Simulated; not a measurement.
C$_{2}$H$_{2}$BBr (`BrB1C=C1`) at its PBE0-D4/def2-TZVP geometry, where that method's forces vanish. The species carries charge 0 and has multiplicity 1.

```xyz
6

Br   -0.5207   -1.0081    2.4200
B    -0.1538   -0.2977    0.7147
C    -0.5048   -0.0191   -0.6767
C     0.7024    0.4017   -0.2417
H    -1.0889   -0.0010   -1.5866
H     1.5658    0.9243   -0.6299
```

Task: What forces (eV/Å) does PBE-D4/def2-TZVPP give on these atoms? (An estimate is asked.)

Result: Computed: 
```
Br1 -0.039 -0.075  0.180
B2  -0.073 -0.142  0.341
C3  -0.374 -0.094 -0.248
C4   0.419  0.182  0.038
H5  -0.137  0.005 -0.216
H6   0.203  0.124 -0.094
```

Wall-clock times of runs on this molecule (6 atoms): PBE-D4/def2-TZVPP single point, 2.2 s; PBE0-D4/def2-TZVP vibrational analysis, 82 s. They ran on 2 threads of Arm Neoverse V1. The hosts were shared, and the program was a development build.
